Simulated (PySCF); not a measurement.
**Ge4H9O2F**

Ge4H9O2F is a molecule, neutral, singlet. The structure, one conformer, was relaxed in the gas phase by PBE0-D3(BJ)/def2-SVP. No frequency run checks that it is a minimum.

SMILES: [F][Ge]([GeH3])([O][GeH3])[O][GeH3]

```
atom   x (Å)   y (Å)   z (Å)
 Ge1  -0.088  -0.734   0.246
 Ge2  -1.471  -2.595  -0.406
  O3   1.578  -0.888  -0.270
 Ge4   2.675   0.476  -0.669
  O5  -0.674   0.828  -0.314
 Ge6  -1.276   2.199   0.669
  F7  -0.083  -0.554   1.989
  H8  -1.526  -2.641  -1.939
  H9  -0.882  -3.898   0.149
 H10  -2.876  -2.356   0.167
 H11   4.086  -0.127  -0.613
 H12   2.504   1.594   0.376
 H13   2.338   0.986  -2.080
 H14  -1.757   3.231  -0.362
 H15  -2.438   1.715   1.555
 H16  -0.123   2.755   1.522
```

Shieldings: GIAO PBE0/pcSseg-1. Shifts are against computed references at the same level: H TMS (σ 31.27 ppm). Core levels by delta-SCF with SCAN, pcX-2 on the ionised atom and pcseg-1 elsewhere, spin-free X2C; from the vacuum level, for chosen atoms.

Problem. Give the NMR and core-level values of the distinct atoms.

Solution. 
| atoms | bonded to | σ (ppm) | δ (ppm) | core level (eV) |
| --- | --- | --- | --- | --- |
| Ge1 | 1 F + 1 Ge + 2 O | 1303.0 | - | - |
| Ge2 | 1 Ge + 3 H | 1666.6 | - | - |
| O3 | 2 Ge | 266.7 | - | 1s 536.97 |
| Ge4 | 1 O + 3 H | 1413.2 | - | - |
| O5 | 2 Ge | 271.9 | - | 1s 536.98 |
| Ge6 | 1 O + 3 H | 1409.0 | - | - |
| F7 | 1 Ge | 296.6 | - | 1s 690.78 |
| H8 H9 H10 | 1 Ge | 27.55 | 3.72 | - |
| H11 H12 H13 | 1 Ge | 26.05 | 5.21 | - |
| H14 H15 H16 | 1 Ge | 26.04 | 5.23 | - |

Values are those of this one static structure, with the three H of a rotating XH3 group averaged; atoms that internal rotation interchanges would show their mean in an NMR spectrum.

Problem. By CAM-B3LYP/def2-SVPD (TDDFT singlets, Tamm-Dancoff triplets, ionisation by delta-SCF), where does absorption start, and what does vertical ionisation take?

Solution. The lowest singlet lies at 6.86 eV (f 0.161), the strongest of the first 6 at 7.60 eV (f 0.203), the lowest triplet at 6.26 eV; vertical ionisation takes 10.22 eV.

Shieldings and excitations lack spin-orbit coupling, which matters at and next to atoms heavier than Zn.

Timing: 3 timed runs behind this (inputs of 16 atoms) took 88 s to 25 min of wall time each, on one thread of Arm Neoverse N1. Among them: PBE0/pcSseg-1 NMR shielding, 2.5 min; TDDFT CAM-B3LYP/def2-SVPD, 25 min. This isn't a like-for-like benchmark. The hosts were shared, so the times are rough.
